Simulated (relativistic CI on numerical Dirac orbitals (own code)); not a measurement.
Radial Dirac CI calculation of Cn IV.

Command:

```sh
python run_levels.py task.json out
```

Input:

```
atom Cn  Z=112  charge=3  electrons=109
nucleus A=285  rms_radius_fm=6.0716
hamiltonian dirac-coulomb  breit=on  qed=on  c_scale=1
orbitals kli  potential=per-configuration
slater_scale 1
correlation none
mixing on
grid step=0.0125 r_max=80.9
scf mixing=0.05 start=green max_iterations=150 tolerance=2e-08 node_fill=0.05
configurations
  [Rn] 5f14 6d7 7s2
end
```

Output:

```
SCF 1: [Rn] 5f14 6d7 7s2
 iter      energy (Ha)   residual   last orbital (Ha)
    1    -47237.741682   3.65e+00     -2.82446
    2    -47251.563448   3.40e+00     -2.68134
    3    -47321.529594   7.58e-01     -1.55834
    4    -47321.592308   7.63e-01     -1.56105
    5    -47321.385508   7.95e-01     -1.53259
    6    -47325.533328   1.01e-01     -1.67481
    7    -47325.521158   1.60e-01     -1.68214
    8    -47325.561259   6.09e-02     -1.61341
    9    -47325.561182   8.66e-03     -1.56357
   10    -47325.564192   3.08e-03     -1.56914
   11    -47325.564027   2.00e-03     -1.56983
   12    -47325.563786   4.69e-04     -1.56886
   13    -47325.563727   6.98e-05     -1.56867
   14    -47325.563719   9.48e-06     -1.56857
   15    -47325.563717   4.12e-06     -1.56856
   16    -47325.563716   6.36e-07     -1.56856
   17    -47325.563716   9.92e-08     -1.56856
   18    -47325.563716   3.95e-08     -1.56856
   19    -47325.563716   3.70e-08     -1.56856
   20    -47325.563716   1.37e-09     -1.56856
orbital energies (Ha): 5f5/2 -4.2614  5f7/2 -4.0323  6s -6.4306  6p1/2 -5.0222  6p3/2 -3.3911  7s -1.5686  6d3/2 -1.7630  6d5/2 -1.6216
configuration averages (Ha): Dirac-Coulomb, Breit, QED
  6d7                         -47325.563716   79.703880   56.943536
levels: no., configuration, term, J, E (cm-1), weight
   1 6d7                    4F   9/2              0.0  0.71
   2 6d7                    2P   3/2          11768.1  0.47
   3 6d7                    2D   5/2          15777.4  0.43
   4 6d7                    4F   7/2          22732.0  0.91
   5 6d7                    4F   3/2          31293.5  0.43
   6 6d7                    2G   9/2          31441.9  0.41
   7 6d7                    4P   5/2          32844.4  0.62
   8 6d7                    4P   1/2          35954.1  0.58
   9 6d7                    2H   11/2         39123.3  1.00
  10 6d7                    2G   7/2          42819.3  0.65
  11 6d7                    2F   5/2          49994.6  0.76
  12 6d7                    2D   5/2          55479.2  0.50
  13 6d7                    4P   3/2          56194.3  0.36
  14 6d7                    2P   1/2          63028.4  0.58
lowest total energy -47189.113121 Ha
end: converged
```

Against the reference input this run has: SCF mixing 0.05. The reference run ends at -47189.113121 Ha with Breit and QED terms. The change (SCF mixing 0.05) leaves the energy and the levels as they were.

With so few configurations and no correlation, terms lie too far apart (by 10 to 50 % or more near neutrality), their order can be wrong, and levels of other configurations are missing.
